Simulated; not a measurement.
C₂H₃S (SMILES [CH]1CS1), doublet, at a GFN2-xTB geometry. Base run: the program with R2SCAN/def2-TZVP.

The input:
Input:
```yaml
crystal:
  periodic: [false, false, false]
  atoms:
    - {symbol: C, position_ang: [0.05294100, -0.72357840, -0.77568242]}
    - {symbol: S, position_ang: [-0.04899591, -0.07457410, 0.80861060]}
    - {symbol: C, position_ang: [-0.03531601, 0.72953333, -0.83481913]}
    - {symbol: H, position_ang: [0.83595114, -1.37166937, -1.11628781]}
    - {symbol: H, position_ang: [0.82720979, 1.35163118, -1.06004096]}
    - {symbol: H, position_ang: [-0.98497645, 1.17749431, -1.09843144]}
basis:
  gaussian:
    orbitals: def2-TZVP
hamiltonian:
  xc: r2scan
magnetization: {spin_polarized: true, initial_magnetization: 1}
```

Each row names what was changed in the base input (with any setting that the change needs).

| change | ΔE vs base (mEh) |
|---|---|
| base | 0.000 |
| fitting.mean_field = cc-pVTZ-JKFIT | -0.036 |
| accuracy = high | 0.002 |
| point_charge = charge:-1.0 position_ang:-2.6656, -1.7532, 2.685 | 2.688 |
| forces = on | 0.000 |
| lower_state_search = light | 0.000 |
| final_grid = 10, 20, 41 | 0.005 |
| point_charge = charge:1.0 position_ang:-2.1222, -3.3611, 1.6077 | -11.284 |
| lower_state_search = off | 0.000 |
| final_grid = 14, 28, 59 | -0.002 |
| final_grid = 4, 8, 17 | -2.830 |
